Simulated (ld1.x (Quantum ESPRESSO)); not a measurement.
## Plane-wave convergence, PAW potential for Mg (Z = 12)

magnesium, PAW, made with ld1.x (Quantum ESPRESSO) 7.5 (PBEsol, non-relativistic). Core [He], reference 2s2 2p6 3s1 3p0 (charge +1). Waves: 2s (bound): rcut 1.10, rcutus 1.30 bohr; 3s (bound): rcut 1.10, rcutus 1.30 bohr; 2p (bound): rcut 1.35, rcutus 1.45 bohr; 3p (bound, empty): rcut 1.35, rcutus 1.45 bohr; 3d channel at 0.45 Ry: rcut 1.05, rcutus 1.20 bohr; 3d channel at 1.7 Ry: rcut 1.05, rcutus 1.20 bohr. Local part: all-electron potential smoothed inside 1.15 bohr (lloc = -2). Core correction: Bessel-smoothed model core, default radius (core density twice the valence density). Augmentation charge: GAUSS, radius 1.00 bohr.

The pseudo-atom Hamiltonian at the reference potential is diagonalised in spherical Bessel functions j_l(qr) that vanish at 20 bohr, with q² up to the cutoff. All-electron valence levels (Ry): 2s -6.4936, 3s -0.8300, 2p -4.0888, 3p -0.5156.

How do the lowest levels (Ry) of each channel move with the cutoff, and are there ghosts?

```tsv
cutoff (Ry)	s #1	s #2	s #3	p #1	p #2	p #3	d #1	d #2	f #1	Σ f·Δε (mRy)
8	-5.9843	-0.7018	-0.2073	-3.2466	-0.4001	-0.1292	-0.2029	-0.0680	-0.0558	6200.5
12	-6.3099	-0.7386	-0.2160	-3.7565	-0.4298	-0.1369	-0.2037	-0.0685	-0.0558	2453.0
15	-6.3884	-0.7509	-0.2189	-3.9365	-0.4425	-0.1402	-0.2040	-0.0686	-0.0558	1203.6
21	-6.4719	-0.7732	-0.2242	-4.0408	-0.4529	-0.1429	-0.2044	-0.0689	-0.0558	388.7
25	-6.4833	-0.7806	-0.2260	-4.0706	-0.4585	-0.1443	-0.2046	-0.0689	-0.0558	179.3
35	-6.4929	-0.8042	-0.2318	-4.0872	-0.4701	-0.1473	-0.2048	-0.0690	-0.0558	37.3
45	-6.4932	-0.8220	-0.2364	-4.0884	-0.4883	-0.1522	-0.2049	-0.0691	-0.0558	11.5
50	-6.4933	-0.8275	-0.2378	-4.0884	-0.4982	-0.1549	-0.2049	-0.0691	-0.0558	5.8
60	-6.4935	-0.8296	-0.2383	-4.0886	-0.5120	-0.1587	-0.2049	-0.0691	-0.0558	2.0
70	-6.4936	-0.8297	-0.2384	-4.0888	-0.5147	-0.1594	-0.2049	-0.0691	-0.0558	0.8
90	-6.4936	-0.8299	-0.2384	-4.0888	-0.5151	-0.1595	-0.2049	-0.0691	-0.0558	0.5
400	-6.4936	-0.8300	-0.2384	-4.0888	-0.5156	-0.1597	-0.2049	-0.0691	-0.0558	0.0
```

Result: no extra level below or beside the all-electron valence levels (s, p, d, f tested); 10 mRy is reached at 50 Ry and 1 mRy at 70 Ry.

Test run stopped at test 6 of 7 (negative rho), 1 before it not solved.

Time and hardware: the run behind this took 1 s on one thread (processor not recorded).
